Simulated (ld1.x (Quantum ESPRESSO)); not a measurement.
# How hard is this Ca TM potential?

ld1.x (Quantum ESPRESSO) 7.5 input, shortened:

```
&input
   title='Ca', zed=20., rel=1, dft='PZ', iswitch=3,
   config='[Ar] 3d0 4s1 4p1'
 /
 &inputp
   pseudotype=2, tm=.true., lloc=1,
   nlcc=.false.
 /
3
4S  1  0   1.00   0.00  2.90  2.90  0.0
3D  3  2   0.00   0.00  2.40  2.40  0.0
4P  2  1   1.00   0.00  3.85  3.85  0.0
 &test
   configts(1)='3d0 4s1 4p1'
 /
```

The pseudo-atom Hamiltonian at the reference potential is diagonalised in spherical Bessel functions j_l(qr) that vanish at 20 bohr, with q² up to the cutoff. All-electron valence levels (Ry): 4s -0.3343, 3d -0.2377, 4p -0.1462.

Task: How do the lowest levels (Ry) of each channel move with the cutoff, and are there ghosts?

Result:

| cutoff (Ry) | s #1 | s #2 | d #1 | p #1 | f #1 | f #2 | Σ f·Δε (mRy) |
| --- | --- | --- | --- | --- | --- | --- | --- |
| 8 | -0.3335 | -0.0253 | -0.0017 | -0.1461 | 0.0799 | 0.1889 | 0.8 |
| 10 | -0.3340 | -0.0253 | -0.0049 | -0.1462 | 0.0799 | 0.1889 | 0.3 |
| 12 | -0.3342 | -0.0254 | -0.0119 | -0.1462 | 0.0799 | 0.1889 | 0.1 |
| 400 | -0.3343 | -0.0254 | -0.2377 | -0.1462 | 0.0799 | 0.1889 | 0.0 |

Result: no extra level below or beside the all-electron valence levels (s, d, p, f tested); 10 mRy is reached at 6 Ry and 1 mRy at 8 Ry.

The cutoffs count occupied waves only; the empty 3d level needs 35 Ry at the loose tolerance. Its largest configuration-test error is +1058 meV.

Cost: the calculation behind this needed 1.1 s of wall time on one thread (processor not recorded).
